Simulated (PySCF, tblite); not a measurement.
Isomers of C4H11ClO2SSi. Computed values, GFN2-xTB/tblite, gas phase, harmonic and unscaled. Against measured fundamentals such values can be off by several per cent, at times by over 20. Modes of hydrogen on silicon can be 10 to 20 % off. One conformer each.

Electronic energies: PBE0/pcSseg-1 single points on the GFN2-xTB geometries (PySCF, gas phase).

```json
{"SMILES": "C[C@H]([C@@H](C)[SiH3])S(=O)(=O)Cl", "electronic energy, lowest = 0 (kJ/mol)": "138.8"}
{"SMILES": "CC[C@H]([SiH3])CS(=O)(=O)Cl", "electronic energy, lowest = 0 (kJ/mol)": "147.5"}
{"SMILES": "C[Si](C)(C)CS(=O)(=O)Cl", "electronic energy, lowest = 0 (kJ/mol)": "0.0"}
{"SMILES": "CC(C)(C[SiH3])S(=O)(=O)Cl", "electronic energy, lowest = 0 (kJ/mol)": "118.1"}
```

Problem. How do GFN2-xTB zero-point energies change the relative energies?

Solution. 
```csv
SMILES,ZPE (kJ/mol),of it from modes above 1550 cm⁻¹,electronic (kJ/mol),"with ZPE, lowest = 0 (kJ/mol)",lowest mode (cm⁻¹),rings
C[Si](C)(C)CS(=O)(=O)Cl,389.6,200.6,0.0,0.0,50,0
CC(C)(C[SiH3])S(=O)(=O)Cl,379.7,185.4,118.1,108.1,43,0
C[C@H]([C@@H](C)[SiH3])S(=O)(=O)Cl,381.7,185.0,138.8,130.8,51,0
CC[C@H]([SiH3])CS(=O)(=O)Cl,383.0,184.7,147.5,140.9,23,0
```

The zero-point energies span 9.9 kJ/mol, from `CC(C)(C[SiH3])S(=O)(=O)Cl` to `C[Si](C)(C)CS(=O)(=O)Cl`. The order is unchanged.

Problem. And how do the electronic energies of GFN2-xTB itself compare?

Solution. `C[Si](C)(C)CS(=O)(=O)Cl` 86.0; `CC(C)(C[SiH3])S(=O)(=O)Cl` 0.0; `C[C@H]([C@@H](C)[SiH3])S(=O)(=O)Cl` 22.6; `CC[C@H]([SiH3])CS(=O)(=O)Cl` 48.3 kJ/mol, lowest = 0. Against the energies above, taken from the same isomer `C[Si](C)(C)CS(=O)(=O)Cl`, the largest difference is 204.1 kJ/mol.

Problem. What do entropy and thermal enthalpy add at 298.15 K and 1 bar (rigid rotor, harmonic oscillator, one conformer each)?

Solution. 
| SMILES | point group | symmetry number | S (J/(mol K)) | H − H(0) (kJ/mol) | ZPE + H − H(0) − TS (kJ/mol) |
| --- | --- | --- | --- | --- | --- |
| C[Si](C)(C)CS(=O)(=O)Cl | C1 | 1 | 486.5 | 38.55 | 283.1 |
| CC(C)(C[SiH3])S(=O)(=O)Cl | C1 | 1 | 455.9 | 35.46 | 279.2 |
| C[C@H]([C@@H](C)[SiH3])S(=O)(=O)Cl | C1 | 1 | 450.8 | 34.80 | 282.1 |

Not tabulated: `CC[C@H]([SiH3])CS(=O)(=O)Cl` (lowest mode only 23 cm⁻¹).

Wall times with 20 atoms in the input, where recorded: PBE0/pcSseg-1 NMR shielding in PySCF (4 runs), 54 s to 2.5 min each. They ran on one thread of Arm Neoverse V2 (where recorded). The times give a sense of scale. Some hosts were shared with other jobs, which can slow a run.
